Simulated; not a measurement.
All-electron atom: Md30+ in [Xe] 4f14 5d3 (the NIST ground configuration). Calculated with a radial shooting solver on a logarithmic mesh with Libxc functionals: Dirac Kohn-Sham, PBE, spin-unpolarised, spherical densities, finite nucleus; open shells fill j = l - 1/2 first; Fermi nuclear charge, rms radius 5.89 fm (estimated from 0.836 A^(1/3) + 0.57 fm).

Normalised radial functions P(r) = r R(r) (large component), r in bohr:

```
   r/bohr * 4f7/2 (the largest magnitude, 1.94, reaches the edge; | marks zero)
0.0004969 *
0.0005648 *
 0.000647 *
0.0007354 *
0.0008425 *
0.0009576 *
 0.001097 *
 0.001247 *
 0.001429 *
 0.001624 *
  0.00186 *
 0.002114 *
 0.002422 *
 0.002753 *
 0.003129 *
 0.003585 *
 0.004074 *
 0.004668 *
 0.005305 *
 0.006078 *
 0.006908 *
 0.007914 *
 0.008995 *
  0.01031 *
  0.01171 *
  0.01342 *
  0.01525 *
  0.01733 *
  0.01986 *
  0.02257 *
  0.02586 *
  0.02939 |*
  0.03367 |*
  0.03827 | *
  0.04384 |  *
  0.04983 |   *
  0.05709 |    *
  0.06489 |       *
  0.07375 |          *
  0.08449 |             *
  0.09603 |                  *
     0.11 |                        *
    0.125 |                              *
   0.1433 |                                     *
   0.1628 |                                           *
   0.1865 |                                                 *
    0.212 |                                                    *
   0.2429 |                                                      *
   0.2761 |                                                     *
   0.3163 |                                                 *
   0.3595 |                                           *
   0.4086 |                                   *
   0.4681 |                          *
    0.532 |                  *
   0.6095 |           *
   0.6927 |      *
   0.7936 |   *
    0.902 | *
    1.033 |*
    1.175 *
    1.346 *
    1.529 *
    1.752 *
    1.991 *
```

4f7/2: eigenvalue -1419.4 eV, 0 radial nodes, <r> = 0.296 bohr, 90 % of the charge inside 0.451 bohr.

The calculation behind this took 0.14 s of wall time on one thread (processor not recorded).
